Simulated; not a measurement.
Values are calculated unless marked as measured or tabulated.
Question: All-electron atom: Cn I in [Rn] 5f14 6d9 7s2 7d1 (a chosen configuration; the ground configuration is not known). Code: a radial shooting solver on a logarithmic mesh with Libxc functionals. Model: scalar-relativistic Kohn-Sham, PBE, spin-polarised, spherical densities, point nucleus; open shells are filled with parallel spins first (spin-orbit coupling, left out, can overturn this in heavy ions). Some entries of the table are withheld. Estimate them.

| orbital | occ. | eigenvalue (eV) | <1/r> (bohr^-1) |
|---|---|---|---|
| 1s down | 1 | -193807.2 | 192.6 |
| 1s up | 1 | -193807.2 | 192.6 |
| 2s up | 1 | -39475.28 | 45.24 |
| 2s down | 1 | -39475.24 | 45.24 |
| 2p up | 3 | -29387.12 | 31.37 |
| 2p down | 3 | -29387.09 | 31.37 |
| 3s up | 1 | -10570.72 | 16.00 |
| 3s down | 1 | -10570.70 | 16.00 |
| 3p up | 3 | -7886.378 | 12.28 |
| 3p down | 3 | -7886.361 | 12.28 |
| 3d up | 5 | -6310.522 | 11.04 |
| 3d down | 5 | -6310.494 | 11.04 |
| 4s up | 1 | -3018.708 | 6.961 |
| 4s down | 1 | -3018.674 | 6.961 |
| 4p up | 3 | -2153.099 | 5.580 |
| 4p down | 3 | -2153.070 | 5.580 |
| 4d up | 5 | -1553.576 | 4.989 |
| 4d down | 5 | -1553.542 | 4.989 |
| 4f up | 7 | -996.9042 | 4.628 |
| 4f down | 7 | -996.8710 | 4.628 |
| 5s up | 1 | -784.7449 | 3.286 |
| 5s down | 1 | -784.6673 | 3.286 |
| 5p up | 3 | -497.8772 | 2.657 |
| 5p down | 3 | -497.8099 | 2.657 |
| 5d up | 5 | -279.9125 | 2.268 |
| 5d down | 5 | -279.8477 | 2.268 |
| 6s up | 1 | -145.7849 | 1.489 |
| 6s down | 1 | -145.5287 | 1.491 |
| 5f up | 7 | -80.6977 | 1.828 |
| 5f down | 7 | -80.5802 | 1.829 |
| 6p up | 3 | -69.3371 | 1.130 |
| 6p down | 3 | -68.8536 | 1.132 |
| 7s up | 1 | -15.7767 | (1) |
| 6d up | 5 | -15.5924 | 0.7703 |
| 7s down | 1 | -15.3397 | (2) |
| 6d down | 4 | -15.0154 | 0.7688 |
| 7p up | 0 | -4.7229 | 0.3447 |
| 7p down | 0 | -4.5016 | 0.3423 |
| 7d up | 1 | -0.8008 | 0.1176 |

Answer: 
(1) 7s up <1/r> (bohr^-1): 0.5558
(2) 7s down <1/r> (bohr^-1): 0.5524

The run behind this took 0.8 s on one thread (processor not recorded).
